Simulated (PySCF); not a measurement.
**Lr+: ionisation energy**

Lr+ [Rn] 5f14 7s2 (1S) → Lr(2+) [Rn] 5f14 7s1 (2S), as a difference of total energies. Computed with PySCF 2.14 in cc-pVDZ-X2C, with scalar relativity by spin-free X2C-1e. Correlated levels: valence: [Xe] 4f14 5d10 frozen; valence and next inner shell: [Kr] 4d10 4f14 frozen. The calculations carry no spin-orbit coupling.

```
                                method  ionisation energy (eV)
                                   UHF                  13.001
                                   LDA                  14.855
                                   PBE                  14.524
                                  PBE0                  14.303
                                r2SCAN                  14.161
                                PBEsol                  14.500
                                B2PLYP                  14.463
                                 M06-L                  14.398
                         MP2 (valence)                  14.367
                     SCS-MP2 (valence)                  14.284
    MP2 (valence and next inner shell)                  14.400
SCS-MP2 (valence and next inner shell)                  14.312
```

**Question.** How much does correlation contribute at MP2 (valence and next inner shell)?

**Answer.** 14.400 − (13.001) = 1.399 eV, measured against UHF.

Errors of the correlated levels include the incompleteness of this basis and the frozen core.

For comparison: 14.54 ± 0.04 eV (theoretical estimate listed by NIST; NIST Atomic Spectra Database, ionization energies).
